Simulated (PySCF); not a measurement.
Computed shifts of a molecule C₂H₄N₂OSi, PySCF with PBE/pcSseg-1, GIAO, gas phase, equivalent atoms averaged, in ppm (number of nuclei): ²⁹Si: 9.5 (1). ¹⁵N: 420.8 (2). ¹³C: 175.3 (2). ¹H: 8.56 (2), 5.54 (1), 1.83 (1). References: ¹⁷O against H2O (σ = 334.3 ppm); ²⁹Si against TMS (σ = 335.4 ppm); ¹⁵N against NH3 (σ = 267.0 ppm); ¹³C against TMS (σ = 182.0 ppm); ¹H against TMS (σ = 31.49 ppm), references at their B3LYP-D3(BJ)/def2-TZVP geometries, non-relativistic. Geometry optimised at B3LYP-D3(BJ)/def2-SVP. Other conformers were not sampled.

Question: Which structure fits?
A. N#C/C=N/[SiH2]O
B. N#C/N=C\[SiH2]O
C. O[SiH]1N=CC=N1
D. C1=NC=N[SiH2]O1

Answer: C, O[SiH]1N=CC=N1
